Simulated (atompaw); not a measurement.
# curium (Cm) PAW (atompaw): all-electron and pseudo phase curves

atompaw 4.2.0.5 input, output lines left out:

```
Cm 96
GGA-PBE scalarrelativistic loggrid 2001 logderivrange -4 5 226
7 7 6 5 0 0
7 1 0
6 2 1
5 3 7
0 0 0
c
c
c
c
c
c
v
c
c
c
c
v
v
c
c
c
v
c
v
3
3.00 2.60 2.35 2.40
y
1.15
n
n
y
1.6
n
y
0.3
n
custom polynom2 7 10 vanderbiltortho sinc
bessel
3.00
3.00
2.05
3.00
3.00
3.00
1.60
1.60
```

The phase is arctan(r·u′/u) with u = r·R(r), unwrapped; energies in Ry, scanned from -4 to 5 Ry. A pole is an energy at which the radial function vanishes at the test radius. The pseudo phase is shifted by a multiple of π to meet the all-electron one at the reference energy, and phase errors are pseudo minus all-electron; the curves can meet again beyond the range given. Levels narrower than the energy grid can be missing from the lists of poles.

```
channel  radius (bohr)  reference energy (Ry)  poles, all-electron  poles, pseudo  unbroken range about the reference energy with phases within 0.05 rad  phase error 1 Ry above the reference energy (rad)
      s           3.02                  -0.33                 2.01           2.03                                                            -3.9 to 4.8                                             -0.001
      p           3.02                  -0.08          -1.75, 3.82    -1.75, 2.72                                                              below 0.7                                             -0.136
      d           3.02                  -0.15                 0.74           0.74                                                              below 2.9                                             +0.000
      f           3.02                  -0.50          -0.44, 3.70    -0.44, 3.86                                                        the whole range                                             +0.000
```

Phases in the p channel:

```
E (Ry)  all-electron  pseudo
 -4.00         1.381   1.378
 -3.52         1.361   1.357
 -3.04         1.329   1.325
 -2.56         1.258   1.253
 -2.08         0.479   0.464
 -1.60        -1.657  -1.658
 -1.12        -1.770  -1.772
 -0.64        -1.848  -1.849
 -0.16        -1.951  -1.951
  0.32        -2.151  -2.155
  0.80        -2.721  -2.803
  1.28        -3.845  -4.026
  1.76        -4.337  -4.459
  2.24        -4.515  -4.619
  2.72        -4.605  -4.712
  3.20        -4.661  -4.785
  3.68        -4.702  -4.862
  4.16        -4.736  -4.968
  4.64        -4.768  -5.172
```

Cost: the atompaw run behind this needed 14 s of wall time on one thread (processor not recorded).
